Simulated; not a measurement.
Exchange-correlation energy per electron (eV) across the periodic table, ions of charge +3 in their NIST ground configurations, period by period with the f blocks last; some elements are not shown. Method: Dirac Kohn-Sham, PBE, spin-unpolarised, spherical densities, finite nucleus; open shells fill j = l - 1/2 first; Fermi nuclear charge, rms radius of each element as measured or else 0.836 A^(1/3) + 0.57 fm; computed with a radial shooting solver on a logarithmic mesh with Libxc functionals.

B -39.30  C -35.44  N -35.25  O -36.26  F -38.00  Ne -40.18
Mg -45.35  Al -48.22  Si -48.99  P -49.96  S -50.99  Cl -52.13  Ar -53.38
K -54.71  Ca -56.11  Sc -57.58  Ti -58.87  V -60.23  Cr -61.64  Mn -63.10  Fe -64.60  Co -66.15  Ni -67.73  Cu -69.35  Zn -71.00  Ga -72.68  Ge -73.90  As -75.11  Se -76.28  Br -77.45  Kr -78.64
Rb -79.84  Sr -81.05  Zr -83.38  Nb -84.50  Mo -85.65  Tc -86.82  Ru -88.00  Rh -89.20  Pd -90.42  Ag -91.66  Cd -92.91  In -94.17  Sn -95.22  Sb -96.26  Te -97.28  I -98.30  Xe -99.32
Cs -100.3  Ba -101.4  Lu -120.6  Hf -121.8  Ta -123.1  W -124.3  Re -125.5  Os -126.7  Ir -127.9  Pt -129.2  Au -130.4  Hg -131.7  Tl -132.9  Pb -134.1  Bi -135.3  Po -136.4  At -137.6  Rn -138.8
Fr -139.9  Ra -141.1  Lr -161.6  Rf -163.0  Db -164.5  Sg -165.9  Bh -167.4  Hs -168.9
La -102.4  Ce -103.6  Pr -104.8  Nd -106.1  Pm -107.3  Sm -108.6  Eu -109.9  Gd -111.2  Tb -112.5  Dy -113.8  Ho -115.1  Er -116.5  Tm -117.9  Yb -119.2
Ac -142.3  Th -143.5  Pa -144.8  U -146.1  Np -147.4  Pu -148.7  Am -150.1  Cm -151.4  Bk -152.8  Cf -154.2  Es -155.6  Fm -157.1  Md -158.6  No -160.1

Time and hardware: 102 timed runs behind this took 0.02 to 2.9 s of wall time each (median 0.12 s), on one thread (processor not recorded).
